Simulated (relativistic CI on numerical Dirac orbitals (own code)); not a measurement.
**Line list: Electric-dipole lines, Ds66+**

Method of calculation: Dirac-Coulomb-Breit CI, orbitals from a KLI potential per configuration, model QED, unscaled Slater integrals (own radial code, finite nucleus).

Configuration list (outside the closed core [Ar] 3d10): 4s²4p⁶4d⁸, 4s²4p⁶4d⁷4f, 4s²4p⁵4d⁹, 4s²4p⁵4d⁸4f, 4s4p⁶4d⁹, 4s4p⁶4d⁸4f, 4s²4p⁶4d⁷5s, 4s²4p⁶4d⁶4f5s, 4s²4p⁶4d⁷5p, 4s²4p⁵4d⁸5s, 4s²4p⁶4d⁷5f, 4s²4p⁶4d⁶5s5p, 4p⁶4d⁹4f, 4s²4p⁶4d⁷6p, 4s4p⁶4d⁸5p, 4p⁶4d⁹5p, 4p⁶4d¹⁰, 4p⁵4d¹⁰4f, 4p⁶4d⁹5s, 4p⁵4d¹⁰5s, 4p⁵4d⁹4f5s. Double excitations out of closed p, d and f shells are left out; levels of such configurations are missing from the list, as are those of other unlisted configurations, and high levels can miss mixing partners.

```
λ vac (Å)                  Lower                   Upper   A (s⁻¹)        gf  Branching (%)
   21.576      4s²4p⁶4d⁸ ³F4 [1]  4s²4p⁶4d⁷4f ³D°3 [129]  1.27e+13  6.21e+00           79.1
   21.822      4s²4p⁶4d⁸ ¹D2 [2]  4s²4p⁶4d⁷4f ³D°3 [129]  3.34e+12  1.67e+00           20.8
   21.828      4s²4p⁶4d⁸ ¹D2 [2]  4s²4p⁶4d⁷4f ³D°1 [127]  8.39e+12  1.80e+00           95.5
   21.853      4s²4p⁶4d⁸ ¹D2 [2]  4s²4p⁶4d⁷4f ¹D°2 [125]  1.25e+13  4.47e+00          100.0
   21.868      4s²4p⁶4d⁸ ³F4 [1]  4s²4p⁶4d⁷4f ³D°3 [117]  2.14e+12  1.07e+00           24.1
   21.874      4s²4p⁶4d⁸ ³F3 [4]  4s²4p⁶4d⁷4f ³F°3 [196]  5.61e+12  2.81e+00           54.0
   21.924      4s²4p⁶4d⁸ ¹S0 [3]  4s²4p⁶4d⁷4f ¹P°1 [139]  1.16e+13  2.50e+00           85.5
   21.935      4s²4p⁶4d⁸ ³P1 [7]  4s²4p⁶4d⁷4f ³D°1 [205]  8.39e+12  1.82e+00           60.5
   21.965      4s²4p⁶4d⁸ ³F4 [1]  4s²4p⁶4d⁷4f ³F°4 [115]  1.15e+13  7.46e+00           99.8
   21.971      4s²4p⁶4d⁸ ³P2 [5]  4s²4p⁶4d⁷4f ³D°2 [204]  7.09e+12  2.56e+00           57.0
   22.076      4s²4p⁶4d⁸ ³F3 [4]  4s²4p⁶4d⁷4f ³D°2 [189]  4.11e+12  1.50e+00           65.5
   22.111      4s²4p⁶4d⁸ ³F4 [1]  4s²4p⁶4d⁷4f ³G°5 [106]  1.00e+13  8.06e+00          100.0
   22.121      4s²4p⁶4d⁸ ¹D2 [2]  4s²4p⁶4d⁷4f ³D°3 [117]  6.68e+12  3.43e+00           75.5
   22.124      4s²4p⁶4d⁸ ¹G4 [6]  4s²4p⁶4d⁷4f ¹H°5 [203]  1.89e+12  1.53e+00          100.0
   22.201      4s²4p⁶4d⁸ ¹G4 [6]  4s²4p⁶4d⁷4f ¹H°5 [200]  7.92e+12  6.44e+00          100.0
   22.240      4s²4p⁶4d⁸ ³P2 [5]  4s²4p⁶4d⁷4f ¹F°3 [191]  2.41e+12  1.25e+00           45.0
   22.265      4s²4p⁶4d⁸ ¹G4 [6]  4s²4p⁶4d⁷4f ¹G°4 [197]  4.90e+12  3.28e+00           85.6
   22.269      4s²4p⁶4d⁸ ³F3 [4]  4s²4p⁶4d⁷4f ³G°4 [181]  6.64e+12  4.44e+00           89.6
   22.276      4s²4p⁶4d⁸ ¹G4 [6]  4s²4p⁶4d⁷4f ³F°3 [196]  3.15e+12  1.64e+00           30.3
   22.347      4s²4p⁶4d⁸ ³P2 [5]  4s²4p⁶4d⁷4f ³D°3 [190]  4.67e+12  2.45e+00           90.5
   22.367      4s²4p⁶4d⁸ ¹G4 [6]  4s²4p⁶4d⁷4f ³G°4 [192]  3.21e+12  2.17e+00           80.8
   22.428      4s²4p⁶4d⁸ ³F2 [8]  4s²4p⁶4d⁷4f ³G°3 [224]  8.77e+12  4.63e+00          100.0
   22.458      4s²4p⁶4d⁸ ³F3 [4]  4s²4p⁶4d⁷4f ³F°4 [173]  1.69e+12  1.15e+00           85.2
   22.866      4s²4p⁶4d⁸ ³P0 [9]  4s²4p⁶4d⁷4f ³D°1 [231]  6.83e+12  1.61e+00           87.3
   23.309      4s²4p⁶4d⁸ ³F2 [8]  4s²4p⁶4d⁷4f ³F°2 [217]  4.71e+12  1.92e+00           99.9
   24.366  4s²4p⁶4d⁷4f ³G°4 [10]   4s²4p⁵4d⁸4f ³F3 [257]  4.04e+12  2.52e+00           54.9
   24.378  4s²4p⁶4d⁷4f ³I°7 [29]   4s²4p⁵4d⁸4f ³H6 [306]  5.16e+12  5.98e+00           68.8
   24.418  4s²4p⁶4d⁷4f ⁵I°8 [27]   4s²4p⁵4d⁸4f ³I7 [302]  6.38e+12  8.55e+00           82.3
   24.425  4s²4p⁶4d⁷4f ³I°7 [16]   4s²4p⁵4d⁸4f ³H6 [265]  6.04e+12  7.02e+00           82.8
   24.479  4s²4p⁶4d⁷4f ⁵G°5 [11]   4s²4p⁵4d⁸4f ³G4 [258]  4.74e+12  3.83e+00           65.6
   24.703  4s²4p⁶4d⁷4f ³G°5 [41]   4s²4p⁵4d⁸4f ³F4 [320]  5.84e+12  4.81e+00           65.9
   24.731  4s²4p⁶4d⁷4f ³H°6 [14]   4s²4p⁵4d⁸4f ³H5 [255]  2.70e+12  2.72e+00           50.4
   24.851  4s²4p⁶4d⁷4f ³L°8 [62]   4s²4p⁵4d⁸4f ³K7 [367]  5.23e+12  7.26e+00           79.1
   25.052  4s²4p⁶4d⁷4f ³G°5 [39]   4s²4p⁵4d⁸4f ³G5 [316]  4.36e+12  4.51e+00           64.0
   25.677  4s²4p⁶4d⁷4f ³H°6 [14]   4s²4p⁵4d⁸4f ³H6 [247]  2.89e+12  3.71e+00           80.7
   25.762  4s²4p⁶4d⁷4f ⁵I°8 [27]   4s²4p⁵4d⁸4f ⁵I8 [282]  2.84e+12  4.81e+00           84.2
   25.798  4s²4p⁶4d⁷4f ³I°7 [16]   4s²4p⁵4d⁸4f ³I7 [246]  3.12e+12  4.67e+00           88.6
   26.916      4s²4p⁶4d⁸ ³F2 [8]  4s²4p⁶4d⁷4f ³D°1 [214]  4.70e+12  1.53e+00           94.3
   27.299      4s²4p⁶4d⁸ ³F2 [8]  4s²4p⁶4d⁷4f ³F°2 [213]  3.13e+12  1.75e+00           96.9
   27.652      4s²4p⁶4d⁸ ¹G4 [6]  4s²4p⁶4d⁷4f ³G°4 [146]  1.91e+12  1.98e+00           92.1
   27.656      4s²4p⁶4d⁸ ³P2 [5]  4s²4p⁶4d⁷4f ³F°3 [143]  1.72e+12  1.38e+00           71.5
   27.894      4s²4p⁶4d⁸ ³F3 [4]  4s²4p⁶4d⁷4f ³G°4 [135]  1.59e+12  1.67e+00           85.2
   27.994      4s²4p⁶4d⁸ ¹G4 [6]  4s²4p⁶4d⁷4f ³H°5 [141]  1.61e+12  2.08e+00           98.7
   28.027      4s²4p⁶4d⁸ ³F4 [1]   4s²4p⁶4d⁷4f ³G°5 [41]  1.51e+12  1.95e+00          100.0
   28.065      4s²4p⁶4d⁸ ¹D2 [2]   4s²4p⁶4d⁷4f ³F°3 [42]  1.38e+12  1.14e+00           92.3
```

Terms are leading LS components. Brackets give the number of a level in order of energy, since labels repeat. The list gives strong lines, with weight on those to low levels, without lines whose two gauges differ by over a factor of 2.5, among the lowest 400 of 2840 levels, so that lines to higher ones, which can be the strongest, are missing. Levels whose partners in the same complex of configurations lie outside the list can be far off, and so can their lines. Rates are taken at the computed energies, electric ones in the length gauge.

At this charge energies of transitions that change n are usually good to better than 1 %, and those within a shell (Δn = 0) to a few per cent.

LS names give the leading component of a level, which can be under half, so a name can repeat, a term be missing and a line seem to break the LS rules.

The calculation behind this took 2.6 s (wall time) on one thread of Arm Neoverse V2. The host was shared, so the time is rough.
